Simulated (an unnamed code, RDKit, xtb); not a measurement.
System: CH6OSi, net charge 0, singlet state. SMILES: O(C)[SiH3]

Atoms: Si1, O2, C3, H4, H5, H6, H7, H8, H9. Bonds: Si1-O2, Si1-H4, Si1-H5, Si1-H6, O2-C3, C3-H7, C3-H8, C3-H9.

Optimised bond lengths (Å) and angles (degrees) at several levels: UFF with RDKit; GFN1-xTB with xtb; HF/def2-TZVP with the unnamed code.

| coordinate | UFF | GFN1-xTB | HF/def2-TZVP |
|---|---|---|---|
| Si1-O2 | 1.731 | 1.604 | ___ |
| Si1-H4 | 1.470 | 1.449 | 1.470 |
| Si1-H5 | 1.471 | 1.449 | ___ |
| O2-C3 | 1.406 | 1.408 | ___ |
| C3-H7 | 1.114 | 1.095 | ___ |
| C3-H9 | 1.109 | 1.095 | ___ |
| O2-Si1-H4 | 109.2 | 108.4 | ___ |
| O2-Si1-H5 | 109.9 | 108.4 | ___ |
| H4-Si1-H5 | 109.0 | 110.6 | ___ |
| H5-Si1-H6 | 109.7 | 110.5 | ___ |
| Si1-O2-C3 | 108.5 | 179.9 | ___ |

Question: Complete the blanks.

Answer: 
- Si1-O2, HF/def2-TZVP: 1.621
- Si1-H5, HF/def2-TZVP: 1.479
- O2-C3, HF/def2-TZVP: 1.397
- C3-H7, HF/def2-TZVP: 1.086
- C3-H9, HF/def2-TZVP: 1.081
- O2-Si1-H4, HF/def2-TZVP: 107.4
- O2-Si1-H5, HF/def2-TZVP: 110.8
- H4-Si1-H5, HF/def2-TZVP: 110.0
- H5-Si1-H6, HF/def2-TZVP: 107.9
- Si1-O2-C3, HF/def2-TZVP: 126.9
